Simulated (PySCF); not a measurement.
Al(Me)2(PH2) (C2H8AlP), SMILES [CH3][Al]([PH2])[CH3].

Geometry optimised at PBE0-D3(BJ)/def2-SVP. The structure was generated by enumeration; whether it is a known compound was not checked. Other conformers were not sampled.

Two levels are set side by side: PBE/def2-TZVP (PySCF) and CAM-B3LYP/def2-TZVP (PySCF). Same geometry, gas phase. Differences are taken from unrounded values.

| quantity | CAM-B3LYP |
|---|---|
| orbital gap (eV) | 8.21 |
| highest occupied level (eV) | -8.07 |
| lowest empty level (eV) | 0.14 |
| dipole moment (D) | 1.42 |
| mean polarisability (bohr³) | 79.0 |

### Question
What does PBE give, and how far is it from CAM-B3LYP? (An estimate is asked for; the answer gives what the named calculation found.)

### Answer

```json
[
 {"quantity": "orbital gap (eV)", "PBE": "4.21", "PBE minus CAM-B3LYP": "-4.00"},
 {"quantity": "highest occupied level (eV)", "PBE": "-5.77", "PBE minus CAM-B3LYP": "2.30"},
 {"quantity": "lowest empty level (eV)", "PBE": "-1.56", "PBE minus CAM-B3LYP": "-1.70"},
 {"quantity": "dipole moment (D)", "PBE": "1.36", "PBE minus CAM-B3LYP": "-0.06"},
 {"quantity": "mean polarisability (bohr³)", "PBE": "83.1", "PBE minus CAM-B3LYP": "4.1"}
]
```

PBE's occupied levels lie high since its potential decays too fast outside the molecule; exact exchange lowers them and widens the gap. Loosely held outer electrons make PBE densities more polarisable. Differences between two approximate levels are no errors against the true value.

Rough cost on one machine, each run with all the roots and properties that it gave: CAM-B3LYP against PBE within a factor of 2.
